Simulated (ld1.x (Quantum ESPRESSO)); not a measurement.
**thulium: variants of one RRKJ potential**

Base potential:

- Element: thulium
- Generator: ld1.x (Quantum ESPRESSO) 7.5
- Type: norm-conserving RRKJ (Kleinman–Bylander form)
- Functional: PBE
- Relativity: scalar-relativistic
- Frozen core: [Kr] 4d10
- Valence charge: 23
- Reference configuration: 4f13 5s2 5p6 5d0.5 6s1.5 6p0
- Partial waves: 5p (bound): rc 2.15 bohr; 5d (bound): rc 2.10 bohr; 4f (bound): rc 1.20 bohr; 5s (bound): rc 1.45 bohr
- Local potential: the s channel
- Core correction: none
- rho0: 0.005

Occupied shells without a wave of their own: 6s. They enter only through the test configuration that unscreens the potential.

Cutoffs, loose and tight: the cutoffs (Ry, on a coarse ladder) from which the occupation-weighted sum of valence levels, in a spherical-Bessel basis at the reference potential, stays within 10 and 1 mRy of its value at 400 Ry. They do not see the model core or the augmentation charge, which bear on the density cutoff. Test errors are all-electron minus pseudo excitation energies from the reference, over the configurations 4f13 5s2 5p6 5d0 6s2 6p0; 4f13 5s2 5p6 5d0 6s1 6p0; 4f13 5s2 5p6 5d0 6s0 6p0; 4f13 5s2 5p6 5d0 6s0 6p1; 4f13 5s2 5p6 5d0 6s1 6p1; 4f12 5s2 5p6 5d0 6s0 6p0; 4f12 5s2 5p6 5d1 6s1 6p0. A dash means not determined; rows that change the core or the reference have their own tests.

On the changes marked as counting shells twice: ld1.x takes every shell without a wave as core, so the model core holds the marked electrons as well and exchange and correlation see them twice. This cancels in the reference configuration, but the file is broken for other ones, and its errors say nothing about a proper core correction.

| change | outcome | cutoff, loose | cutoff, tight | bound ghosts | largest test error (meV) |
| --- | --- | --- | --- | --- | --- |
| base | generated | 230 Ry | 300 Ry | none | no test is counted, since the test run did not reproduce the reference configuration |
| functional PBEsol | generated | 230 Ry | 300 Ry | none | no test is counted, since the test run did not reproduce the reference configuration |
| wave 5d (bound): rc 2.10 bohr becomes 5d (bound): rc 1.80 bohr | generated | 230 Ry | 300 Ry | none | no test is counted, since the test run did not reproduce the reference configuration |
| core [Kr], valence charge 33; reference 4d10 4f13 5s2 5p6 5d0 6s2 6p0; waves now 5s (bound): rc 1.15 bohr; 5p (bound): rc 2.00 bohr; 4f (bound): rc 0.85 bohr; 4d (bound): rc 0.70 bohr; local potential the d channel; core correction Bessel-smoothed model core inside 0.40 bohr | failed: run_pseudo: Errors in PS-KS equation | – | – | – | – |
| wave 4f (bound): rc 1.20 bohr becomes 4f (bound): rc 1.44 bohr | generated | 160 Ry | 230 Ry | none | no test is counted, since the test run did not reproduce the reference configuration |
| core correction a·sin(br)/r model core inside 0.76 bohr (6s counted twice) | generated | 230 Ry | 300 Ry | none | no test is counted, since the test run did not reproduce the reference configuration |
| local potential all-electron potential smoothed inside 1.70 bohr (lloc = -1) | generated | 230 Ry | 300 Ry | none | no test is counted, since the test run did not reproduce the reference configuration |
| reference 4f12 5s2 5p6 5d1 6s2 6p0 | generated | 230 Ry | 300 Ry | none | no test is counted, since the test run did not reproduce the reference configuration |
| core correction a·sin(br)/r model core inside 1.10 bohr (6s counted twice) | generated | 230 Ry | 300 Ry | none | no test is counted, since the test run did not reproduce the reference configuration |
| wave 5d (bound): rc 2.10 bohr becomes 5d (bound): rc 1.60 bohr | generated | 230 Ry | 300 Ry | none | no test is counted, since the test run did not reproduce the reference configuration |

(1) What comes out with this change to the base: wave 5s (bound): rc 1.45 bohr becomes 5s (bound): rc 2.00 bohr?

(2) What comes out with this change to the base: wave 5p (bound): rc 2.15 bohr becomes 5p (bound): rc 1.40 bohr?

(3) What comes out with this change to the base: all radii scaled by about 1.14 (s 1.66, p 2.44, d 2.40, f 1.36 bohr)?

Results:

(1) outcome: failed: the pseudo-atom did not reach self-consistency.

(2) outcome: failed: compute_phi: phi has nodes before r_c. Cause: the RRKJ expansion in Bessel functions gave a pseudo-wave with a node inside its radius.

(3) outcome: generated, misses its reference levels by 0.29 eV; cutoff, loose: 160 Ry; cutoff, tight: 260 Ry; bound ghosts: none; largest test error (meV): no test is counted, since the test run did not reproduce the reference configuration.

Time and hardware: 13 timed runs behind this (3 unconverged or failed) lasted 0.18 to 23 s of wall time each (median 12 s), on one thread (processor not recorded).
